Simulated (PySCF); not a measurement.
The PySCF input:
```python
from pyscf import gto, scf, dft

mol = gto.M(
    atom='''
C     1.83324331    0.13638099    0.35090210
C     0.42691443    0.30654220   -0.21207806
O    -0.28124422    1.34971891    0.43155499
C    -0.38814764   -0.99223231   -0.10847029
O    -1.67642873   -0.82208827   -0.63781928
H     2.36667096    1.08275455    0.30757844
H     1.78849069   -0.19345144    1.38820166
H     2.38133734   -0.60316406   -0.22521041
H     0.47213216    0.61355869   -1.26229834
H    -0.25594914    1.19385292    1.38370519
H     0.09000513   -1.79465989   -0.67338889
H    -0.44945832   -1.29548663    0.95090902
H    -1.96390590    0.07140544   -0.40150486
''',
    basis='sto-3g',
    verbose=4,
)

mf = dft.RKS(mol)
mf.xc = 'camb3lyp'
mf.kernel()
```

What does this run give for the Mulliken (on the basis functions themselves) charges in atom order, nuclear repulsion energy, HOMO-LUMO gap, total energy, dipole moment?


- Mulliken (on the basis functions themselves) charges in atom order = C1 -0.25, C2 0.03, O3 -0.30, C4 -0.06, O5 -0.29, H6 0.09, H7 0.07, H8 0.09, H9 0.09, H10 0.19, H11 0.08, H12 0.06, H13 0.20
- nuclear repulsion energy = 195.3282 Eh
- HOMO-LUMO gap = 15.14 eV
- total energy = -531.757303 Ry
- dipole moment = 1.97 D
